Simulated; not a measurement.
Two isomers of CH7BFNOSi: A = `CBO[SiH](N)F`, B = `C[SiH2]OB(N)F`.

Gas-phase electronic energies from the program, PBE0-D4/def2-TZVP geometries. CCSD(T)/CBS adds triple-zeta CCSD(T) − MP2 to the extrapolated MP2 energy (def2 sets, frozen cores). Functionals use def2-TZVPP. B3LYP here is the variant with VWN-RPA as its local correlation; programs differ in this. One conformer a species, not always the lowest.

(1) Which isomer does CCSD(T)/CBS put lower? Give the gap. (Best estimate.)

(2) Give E(B) − E(A) in kcal/mol with B3LYP, B2PLYP, r2SCAN-D4, CCSD/def2-TZVPP, PBE0-D4, HF/def2-TZVPP, PBE-D4. (Estimate.)

Largest T1 diagnostic: 0.012.

## Answers

(1) Computed: B, by 6.4 kcal/mol.

(2) The calculation gave: B3LYP -8.2, B2PLYP -7.4, r2SCAN-D4 -8.5, CCSD/def2-TZVPP -7.6, PBE0-D4 -9.3, HF/def2-TZVPP -7.8, PBE-D4 -9.4. None reverses the order clearly.

Wall-clock times of runs on species here: PBE0-D4/def2-TZVP relaxation (2 runs), 27 to 32 s each. They ran on one NVIDIA H100 GPU, with 2 threads of AMD EPYC 7R13. Shared hosts and GPUs; development build.
